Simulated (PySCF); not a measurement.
A geometry optimisation, step by step.

Species: C6H4INO2.
SMILES with atom numbers: `[O:1]=[N+:2]([O-:3])[c:4]1[cH:5][cH:6][c:7]([I:8])[cH:9][cH:10]1` (hydrogens: H11 on C5; H12 on C6; H13 on C9; H14 on C10)
Bond orders are those of one Lewis drawing.

Computed by this run: PBE0-D3(BJ)/def2-SVP geometry optimisation, gas phase, def2 core potentials past Kr (PySCF); density fitting, grid level 1; the optimiser is geomeTRIC in internal coordinates, started from a GFN2-xTB structure with every atom displaced at random (about 0.01 Å). The frame can shift and turn from step to step; on so coarse a grid that alone can change the energy by a few meV, and forces under 0.02 eV/Å are noise.

Step 0: E = -19947.8208 eV, largest atomic force 2.479 eV/Å
```
atom  x, y, z in Å  |  force x, y, z in eV/Å
O1     -2.950    0.946    0.153   -1.208   2.158   0.168
N2     -2.382   -0.087    0.075    0.885  -1.905  -0.141
O3     -2.920   -1.176    0.036    0.402   0.063  -0.014
C4     -0.901   -0.030    0.025   -1.460  -0.799   0.020
C5     -0.295    1.193    0.056    0.233   1.003   0.168
C6      1.083    1.251    0.018    0.609  -0.404  -0.044
C7      1.815    0.060   -0.061    0.276   0.503   0.086
I8      3.927    0.141   -0.137   -0.318  -0.033   0.010
C9      1.164   -1.163   -0.079   -0.113   0.173  -0.194
C10    -0.216   -1.220   -0.044    0.201  -0.055  -0.002
H11    -0.889    2.100    0.141   -0.135   0.051  -0.057
H12     1.603    2.197    0.056    0.116   0.397  -0.011
H13     1.710   -2.071   -0.171    0.666  -0.910   0.006
H14    -0.757   -2.156   -0.075   -0.155  -0.243   0.005
```

Step 1: E = -19947.9236 eV, largest atomic force 0.561 eV/Å
```
atom  x, y, z in Å  |  force x, y, z in eV/Å
O1     -3.187    0.288    0.131    0.244  -0.504  -0.043
N2     -2.600   -0.776    0.041   -0.320   0.403   0.052
O3     -3.127   -1.866    0.023    0.054   0.123  -0.010
C4     -1.138   -0.727   -0.045    0.145   0.118   0.035
C5     -0.497    0.510   -0.018   -0.117  -0.170  -0.002
C6      0.890    0.550   -0.086    0.017   0.093   0.025
C7      1.610   -0.643   -0.182    0.019  -0.047  -0.035
I8      3.702   -0.581   -0.298    0.000   0.004   0.009
C9      0.957   -1.878   -0.212    0.130  -0.087  -0.024
C10    -0.429   -1.919   -0.139   -0.146  -0.076  -0.037
H11    -1.099    1.416    0.057    0.001   0.045   0.007
H12     1.408    1.511   -0.061   -0.004  -0.034  -0.015
H13     1.527   -2.809   -0.297   -0.054   0.113   0.027
H14    -0.979   -2.861   -0.160    0.032   0.018   0.012
```

Step 2: E = -19947.9262 eV, largest atomic force 0.312 eV/Å
```
atom  x, y, z in Å  |  force x, y, z in eV/Å
O1     -3.183    0.287    0.137    0.144  -0.130   0.007
N2     -2.598   -0.772    0.046   -0.242   0.195  -0.022
O3     -3.130   -1.859    0.016    0.057  -0.080   0.005
C4     -1.135   -0.731   -0.041    0.031   0.037   0.022
C5     -0.498    0.506   -0.014   -0.025  -0.018  -0.007
C6      0.889    0.552   -0.089   -0.008  -0.019   0.007
C7      1.609   -0.642   -0.189   -0.003   0.006  -0.001
I8      3.701   -0.577   -0.298    0.003  -0.004  -0.001
C9      0.957   -1.877   -0.216    0.031  -0.053  -0.011
C10    -0.431   -1.925   -0.141   -0.005   0.062   0.004
H11    -1.100    1.412    0.065    0.004   0.000   0.004
H12     1.406    1.513   -0.068    0.001  -0.004  -0.005
H13     1.529   -2.803   -0.294    0.004   0.004  -0.001
H14    -0.977   -2.869   -0.159    0.009   0.004   0.000
```

Step 3: E = -19947.9245 eV, largest atomic force 0.312 eV/Å
```
atom  x, y, z in Å  |  force x, y, z in eV/Å
O1     -3.185    0.277    0.152   -0.207   0.056   0.016
N2     -2.602   -0.776    0.048    0.306  -0.057   0.001
O3     -3.111   -1.872    0.010   -0.218   0.000   0.006
C4     -1.138   -0.723   -0.037    0.050  -0.101  -0.031
C5     -0.502    0.511   -0.010    0.051   0.058  -0.014
C6      0.886    0.550   -0.092    0.020  -0.016  -0.008
C7      1.608   -0.643   -0.196   -0.018   0.037   0.024
I8      3.700   -0.577   -0.300    0.002   0.002  -0.009
C9      0.957   -1.879   -0.221   -0.129   0.122   0.017
C10    -0.432   -1.917   -0.144    0.094  -0.005   0.024
H11    -1.098    1.420    0.073    0.018  -0.027   0.000
H12     1.406    1.508   -0.076    0.011   0.028   0.006
H13     1.527   -2.803   -0.294    0.036  -0.081  -0.021
H14    -0.979   -2.860   -0.157   -0.017  -0.017  -0.011
```

Step 4: E = -19947.9267 eV, largest atomic force 0.076 eV/Å
```
atom  x, y, z in Å  |  force x, y, z in eV/Å
O1     -3.193    0.274    0.153    0.036   0.067  -0.006
N2     -2.603   -0.777    0.048   -0.034   0.003   0.046
O3     -3.124   -1.869    0.014    0.032  -0.051  -0.022
C4     -1.137   -0.725   -0.038    0.021  -0.045  -0.020
C5     -0.499    0.510   -0.011   -0.019   0.019  -0.005
C6      0.889    0.551   -0.091    0.009   0.000  -0.003
C7      1.610   -0.642   -0.194   -0.001   0.007   0.006
I8      3.702   -0.578   -0.302   -0.003   0.004  -0.004
C9      0.959   -1.877   -0.220   -0.040   0.049   0.007
C10    -0.429   -1.918   -0.143    0.004  -0.038   0.008
H11    -1.097    1.418    0.070    0.001   0.001   0.002
H12     1.408    1.511   -0.074    0.000   0.007   0.003
H13     1.529   -2.804   -0.297    0.003  -0.015  -0.008
H14    -0.976   -2.860   -0.159   -0.009  -0.008  -0.005
```

Step 5: E = -19947.9268 eV, largest atomic force 0.079 eV/Å
```
atom  x, y, z in Å  |  force x, y, z in eV/Å
O1     -3.180    0.284    0.153   -0.003  -0.079  -0.007
N2     -2.600   -0.774    0.049   -0.016   0.024   0.025
O3     -3.129   -1.863    0.015    0.009   0.033  -0.007
C4     -1.135   -0.732   -0.038   -0.024   0.045  -0.005
C5     -0.500    0.505   -0.011    0.009  -0.007  -0.006
C6      0.887    0.553   -0.091   -0.008  -0.014  -0.002
C7      1.608   -0.639   -0.193    0.004  -0.006   0.003
I8      3.700   -0.573   -0.304    0.000  -0.002  -0.004
C9      0.958   -1.876   -0.220    0.047  -0.051  -0.003
C10    -0.430   -1.925   -0.143   -0.012   0.041   0.011
H11    -1.101    1.411    0.070   -0.004   0.000   0.002
H12     1.404    1.514   -0.073   -0.004  -0.006   0.002
H13     1.531   -2.801   -0.299   -0.003   0.014  -0.005
H14    -0.974   -2.870   -0.159    0.005   0.007  -0.004
```

Step 6: E = -19947.9271 eV, largest atomic force 0.023 eV/Å
```
atom  x, y, z in Å  |  force x, y, z in eV/Å
O1     -3.186    0.279    0.154    0.002  -0.020   0.000
N2     -2.601   -0.776    0.050   -0.004   0.012   0.015
O3     -3.125   -1.867    0.014    0.001   0.004  -0.006
C4     -1.136   -0.729   -0.038   -0.003   0.010  -0.006
C5     -0.500    0.507   -0.011   -0.003  -0.003  -0.004
C6      0.888    0.553   -0.091   -0.002  -0.003  -0.002
C7      1.609   -0.640   -0.194    0.001  -0.001   0.003
I8      3.701   -0.574   -0.305   -0.001   0.001  -0.004
C9      0.958   -1.876   -0.220    0.014  -0.018   0.000
C10    -0.430   -1.922   -0.143   -0.002   0.010   0.009
H11    -1.099    1.414    0.071   -0.002   0.001   0.002
H12     1.405    1.513   -0.073   -0.002  -0.002   0.002
H13     1.530   -2.802   -0.299   -0.002   0.006  -0.005
H14    -0.975   -2.866   -0.159    0.002   0.003  -0.004
```

Problem. Summarise the path.

Solution. The energy falls by 2.45 kcal/mol from step 0 to step 6; nine tenths of that is first reached at step 1. It rises by more than 0.2 meV at step 3. The largest force goes from 2.479 to 0.023 eV/Å. Among the bonds O1=N2 changes most, from 1.181 to 1.211 Å; the atoms move by 0.024 Å rms after alignment.

The cost below is that of the whole optimisation. Hardware: an Arm Neoverse V1 with one thread, no GPU, on a shared host. Cost: 2.1 min, 0.73 GiB resident at most.
